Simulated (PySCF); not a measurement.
## Spin-rotation constants: CoEt(CO)4, C$_{6}$H$_{5}$CoO$_{4}$

Geometry:
| atom | x (Å) | y (Å) | z (Å) |
| --- | --- | --- | --- |
| Co1 | -0.184 | -0.275 | -1.017 |
| C2 | -0.138 | -0.262 | 1.076 |
| C3 | 0.574 | 0.899 | 1.766 |
| H4 | 0.333 | -1.190 | 1.417 |
| H5 | -1.169 | -0.285 | 1.445 |
| H6 | 0.502 | 0.758 | 2.847 |
| H7 | 1.631 | 0.946 | 1.511 |
| H8 | 0.124 | 1.861 | 1.529 |
| C9 | -0.192 | -0.238 | -2.790 |
| O10 | -0.194 | -0.205 | -3.929 |
| C11 | 1.598 | -0.366 | -0.813 |
| O12 | 2.710 | -0.453 | -0.578 |
| C13 | -1.121 | 1.236 | -0.753 |
| O14 | -1.728 | 2.158 | -0.468 |
| C15 | -1.094 | -1.819 | -0.770 |
| O16 | -1.652 | -2.767 | -0.472 |

The calculation used GIAO mPW1PW91/def2-SVP (def2-TZVP on Co) magnetisability, rotational g tensor and spin-rotation constants, non-relativistic, gas phase (PySCF 2.14.0). Geometry: GFN2-xTB.

Task: Give the nuclear spin-rotation constants along the inertial axes (H = +C I·J) beside the isotropic shieldings.

Result: Rotational constants 0.9535, 0.7865, 0.7625 GHz. A star marks the isotopologue with that one atom substituted, in its own axes.
| atom | isotope | Caa (kHz) | Cbb (kHz) | Ccc (kHz) | mean (kHz) | σ (ppm) |
| --- | --- | --- | --- | --- | --- | --- |
| Co1 | 59Co | 6.837 | 6.133 | 5.832 | 6.268 | -3068.5 |
| H4 | 1H | -0.099 | -0.025 | -0.045 | -0.056 | 30.4 |
| H5 | 1H | -0.099 | -0.011 | -0.059 | -0.056 | 30.4 |
| H6 | 1H | -0.010 | -0.085 | -0.056 | -0.050 | 30.2 |
| H7 | 1H | -0.095 | -0.011 | -0.064 | -0.057 | 30.6 |
| H8 | 1H | -0.095 | -0.029 | -0.047 | -0.057 | 30.6 |
| C2 | 13C* | 0.131 | 0.114 | 0.087 | 0.111 | 174.1 |
| C3 | 13C* | 0.110 | 0.112 | 0.105 | 0.109 | 174.3 |
| C9 | 13C* | 0.156 | 0.488 | 0.404 | 0.349 | -28.3 |
| O10 | 17O* | -0.158 | -0.414 | -0.358 | -0.310 | -80.1 |

For the geometry as given, no vibrational averaging.

Timing: the PySCF run behind this (16 atoms in its input) needed 48 s on one thread of Intel Xeon 6975P-C, with a peak memory of 1.4 GiB. The host was shared, so the time is rough.
